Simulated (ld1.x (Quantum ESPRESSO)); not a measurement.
**Eu (Z = 63) PAW: all-electron and pseudo phase curves**

```json
{
  "Element": "europium",
  "Generator": "ld1.x (Quantum ESPRESSO) 7.5",
  "Type": "PAW",
  "Functional": "revPBE",
  "Relativity": "fully relativistic",
  "Frozen core": "[Xe]",
  "Valence charge": "9",
  "Reference configuration": "4f7 5d0 6s0.5 6p0 (charge +1.5)",
  "Partial waves": "6s (bound): rcut 2.90, rcutus 3.75 bohr; 6s channel at -0.15 Ry: rcut 2.90, rcutus 3.75 bohr; 6p (bound, empty): rcut 2.85, rcutus 3.80 bohr; 6p channel at 2.45 Ry: rcut 2.85, rcutus 3.80 bohr; 5d (bound, empty): rcut 2.90, rcutus 3.30 bohr; 5d channel at 0.05 Ry: rcut 2.90, rcutus 3.30 bohr; 4f (bound): rcut 1.35, rcutus 1.40 bohr; 4f channel at 1.25 Ry: rcut 1.35, rcutus 1.40 bohr",
  "Local potential": "all-electron potential smoothed inside 3.55 bohr (lloc = -1)",
  "Core correction": "Bessel-smoothed model core inside 0.65 bohr",
  "Augmentation charge": "PSQ, inside the norm-conserving radii"
}
```

Open shells are filled in proportion to 2j + 1 (rel_dist='average').

The phase is arctan(r·u′/u) with u = r·R(r), unwrapped; energies in Ry, scanned from -3 to 5 Ry. A pole is an energy at which the radial function vanishes at the test radius. The pseudo phase is shifted by a multiple of π to meet the all-electron one at the reference energy, and phase errors are pseudo minus all-electron; the curves can meet again beyond the range given. Levels narrower than the energy grid can be missing from the lists of poles.

Task: For each channel, where are the poles, and over which energies does the pseudopotential scatter like the atom?

Result:

```json
{"channel": "s", "radius (bohr)": "4.11", "reference energy (Ry)": "-0.81", "poles, all-electron": "-0.17, 3.41", "poles, pseudo": "-0.17, 3.54", "unbroken range about the reference energy with phases within 0.05 rad": "below 4.8", "phase error 1 Ry above the reference energy (rad)": "-0.000"}
{"channel": "p1/2", "radius (bohr)": "4.11", "reference energy (Ry)": "-0.58", "poles, all-electron": "-2.64, 0.42, 4.16", "poles, pseudo": "0.40, 3.80", "unbroken range about the reference energy with phases within 0.05 rad": "-2.6 to 4.1", "phase error 1 Ry above the reference energy (rad)": "-0.006"}
{"channel": "p3/2", "radius (bohr)": "4.11", "reference energy (Ry)": "-0.55", "poles, all-electron": "-2.36, 0.58, 4.41", "poles, pseudo": "0.53, 3.44", "unbroken range about the reference energy with phases within 0.05 rad": "-2.3 to 3.2", "phase error 1 Ry above the reference energy (rad)": "-0.011"}
{"channel": "d3/2", "radius (bohr)": "4.11", "reference energy (Ry)": "-0.76", "poles, all-electron": "-0.59, 1.86", "poles, pseudo": "-0.59, 1.90", "unbroken range about the reference energy with phases within 0.05 rad": "below 3.0", "phase error 1 Ry above the reference energy (rad)": "+0.000"}
{"channel": "d5/2", "radius (bohr)": "4.11", "reference energy (Ry)": "-0.74", "poles, all-electron": "-0.56, 1.90", "poles, pseudo": "-0.56, 1.94", "unbroken range about the reference energy with phases within 0.05 rad": "below 3.1", "phase error 1 Ry above the reference energy (rad)": "+0.000"}
{"channel": "f5/2", "radius (bohr)": "4.11", "reference energy (Ry)": "-0.93", "poles, all-electron": "1.12, 3.99", "poles, pseudo": "1.12, 4.49", "unbroken range about the reference energy with phases within 0.05 rad": "below 0.2", "phase error 1 Ry above the reference energy (rad)": "+0.033"}
```

The ghost test of this file was not conclusive.

Phases in the d5/2 channel:

```
E (Ry)  all-electron  pseudo
 -3.00         1.413   1.413
 -2.76         1.404   1.404
 -2.52         1.393   1.393
 -2.28         1.380   1.380
 -2.04         1.364   1.364
 -1.80         1.341   1.341
 -1.56         1.308   1.309
 -1.32         1.253   1.253
 -1.08         1.119   1.119
 -0.84         0.126   0.126
 -0.60        -1.524  -1.524
 -0.36        -1.727  -1.727
 -0.12        -1.856  -1.856
  0.12        -2.046  -2.045
  0.36        -2.541  -2.540
  0.60        -3.735  -3.731
  0.84        -4.310  -4.307
  1.08        -4.503  -4.500
  1.32        -4.596  -4.593
  1.56        -4.654  -4.651
  1.80        -4.697  -4.692
  2.04        -4.732  -4.726
  2.28        -4.764  -4.756
  2.52        -4.798  -4.785
  2.76        -4.839  -4.819
  3.00        -4.896  -4.859
  3.24        -4.993  -4.916
  3.48        -5.216  -5.009
  3.72        -6.052  -5.203
  3.96        -7.228  -5.790
  4.20        -7.546  -6.955
  4.44        -7.664  -7.425
  4.68        -7.725  -7.589
  4.92        -7.764  -7.670
```

Run time: the run behind this took 2.5 s of wall time on one thread (processor not recorded).
